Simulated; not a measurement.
The numbers below are computed, except where a source is named.
All-electron atom: Mn V in [Ne] 3p6 3d3 4d2 (not the ground configuration). Code: a radial shooting solver on a logarithmic mesh with Libxc functionals. Model: non-relativistic Kohn-Sham, SCAN, spin-polarised, spherical densities, point nucleus; open shells are filled with parallel spins first; meta-GGA in the generalised Kohn-Sham scheme.

Local quantities along the radius. ELF = 1/(1 + alpha^2) is the electron localisation function; alpha = (tau - tau_W)/tau_unif compares the Pauli kinetic energy density with that of the uniform gas (summed over spins); s = |grad rho|/(2 (3 pi^2)^(1/3) rho^(4/3)) is the reduced gradient; -r V(r) is the screened charge that the Kohn-Sham potential of spin up presents (atomic units).

r (bohr)	ELF	alpha	s	-r V(r)
0.002015	1.000	0.01477	0.3822	24.87
0.002624	1.000	0.01539	0.3860	24.82
0.003417	1.000	0.01623	0.3911	24.75
0.004449	1.000	0.01739	0.3977	24.67
0.005793	1.000	0.01904	0.4064	24.56
0.007543	1.000	0.02142	0.4181	24.41
0.009822	0.999	0.02499	0.4336	24.22
0.01279	0.999	0.03055	0.4545	23.98
0.01665	0.998	0.03971	0.4827	23.66
0.02169	0.997	0.05586	0.5209	23.26
0.02824	0.993	0.08685	0.5726	22.76
0.03677	0.977	0.1525	0.6405	22.16
0.04788	0.915	0.3053	0.7202	21.45
0.06234	0.693	0.6653	0.7774	20.55
0.08118	0.370	1.304	0.7075	19.55
0.1057	0.296	1.543	0.4653	18.19
0.1376	0.497	1.007	0.3075	16.75
0.1792	0.747	0.5825	0.3587	15.49
0.2334	0.817	0.4729	0.5230	13.99
0.3039	0.675	0.6945	0.7436	11.90
0.3957	0.255	1.710	0.7810	10.78
0.5152	0.243	1.763	0.3677	9.579
0.6709	0.580	0.8516	0.3451	8.529
0.8736	0.686	0.6758	0.6169	7.309
1.138	0.498	1.003	1.063	6.607
1.481	0.096	3.070	1.521	5.505
1.929	0.069	3.682	0.7633	5.147
2.511	0.188	2.078	0.7896	5.062
3.27	0.154	2.340	1.668	4.736
4.258	0.041	4.819	3.900	4.470
5.545	0.003	19.55	11.57	4.233
7.22	0.000	181.0	49.15	4.062

On this mesh the ELF has minima near r = 0.093, 0.45, 1.7 bohr, which separate the shells, and maxima near 0.23 (0.82), 0.87 (0.69), 2.9 (0.19).

Time and hardware: the calculation behind this took 0.12 s (wall time) on one thread (processor not recorded).
